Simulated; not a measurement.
Total energies of Mg(OMe)2 (C2H6MgO2) from the program at PBE0-D4/def2-TZVP, gas phase (1 Eh = 27.2114 eV = 2625.5 kJ/mol). The reference geometry is relaxed at r2SCAN-D4/def2-SVP.

```xyz
11

Mg   -0.0070    0.0110    0.0041
O    -0.9980   -0.0778   -1.4622
C    -1.7631   -0.1573   -2.6059
H    -2.4894    0.6783   -2.6814
H    -2.3520   -1.0969   -2.6498
H    -1.1434   -0.1257   -3.5260
O     0.9859    0.0972    1.4693
C     1.7648    0.1547    2.6050
H     1.3456    0.8471    3.3642
H     2.7949    0.5055    2.3874
H     1.8618   -0.8360    3.0954
```

| state | geometry | energy (Eh) |
| --- | --- | --- |
| charge 0 singlet | reference | -430.13354 |
| charge 1 doublet | reference | -429.80541 |
| free Mg atom (singlet) | – | -199.96078 |
| free O atom (triplet) | – | -75.01860 |
| free C atom (triplet) | – | -37.80537 |
| free H atom (doublet) | – | -0.50104 |

Task: Work out the vertical ionisation energy to the doublet.

Result: E(charge 1 doublet) − E(charge 0 singlet) = -429.80541 − (-430.13354) = 0.32813 Eh = 8.93 eV. For comparison, −ε of the highest occupied level is 7.07 eV at this level, 1.86 eV less.

Task: What is the binding energy per atom against free atoms?

Result: Atoms: 1 × (-199.96078) + 2 × (-75.01860) + 2 × (-37.80537) + 6 × (-0.50104) = -428.61496 Eh. Binding: -428.61496 − (-430.13354) = 1.51858 Eh = 41.32 eV, or 3.76 eV for each of 11 atoms (no zero-point energy, no counterpoise term).

Time and hardware: of two timed runs behind this (PBE0-D4/def2-TZVP single point; inputs of 11 atoms), the shorter took 2.9 s of wall time and the longer 9 s, on 4 threads of Arm Neoverse V1. Launch command: `dft run in.yaml --threads 4 --pin off --events-out ev --progress --plain --max-ram 3916MiB`. The hosts were shared, so the times are rough. The program was a development build.
